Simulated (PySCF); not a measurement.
# Mayer bond orders and bond lengths

Ni(CS)4, C₄NiS₄ (singlet state).
Structure used (PBE0-D3(BJ)/def2-SVP), in Å, numbered top down from 1:
```xyz
9
C4NiS4 angstrom
Ni     0.006   -0.008   -0.001
C     -0.008   -0.019    1.791
S     -0.014   -0.030    3.332
C      1.701   -0.017   -0.580
S      3.161   -0.024   -1.077
C     -0.814    1.469   -0.600
S     -1.512    2.743   -1.116
C     -0.837   -1.463   -0.619
S     -1.550   -2.721   -1.155
```

Bond orders from the PBE0/pcSseg-1 (pcSseg-2 on Ni) density (PySCF). Isolated species at its PBE0-D3(BJ)/def2-SVP geometry, gas phase.

Question: Give the Mayer order of every bond, beside its length.

Answer: 
```
  bond  length (Å)  Mayer order
Ni1–C2       1.792        1.189
Ni1–C4       1.791        1.189
Ni1–C6       1.792        1.189
Ni1–C8       1.792        1.189
 C2–S3       1.542        2.124
 C4–S5       1.541        2.124
 C6–S7       1.542        2.124
 C8–S9       1.542        2.124
```

Question: Sum the orders of all bonds at each heavy atom with more than one neighbour.

Answer: Ni1 4.756, C2 3.313, C4 3.313, C6 3.313, C8 3.313. Orders between atoms that aren't bonded are not in these sums.

The Mayer order sums products of elements of PS (density times overlap matrix) between the two atoms' basis functions, so it depends on the basis set.

These values come from a run that also computed NMR shieldings. Time: 97 s wall (with the writing of density and orbital grids); peak memory 1.4 GiB. Hardware: an Arm Neoverse V2 with one thread, on a shared host.
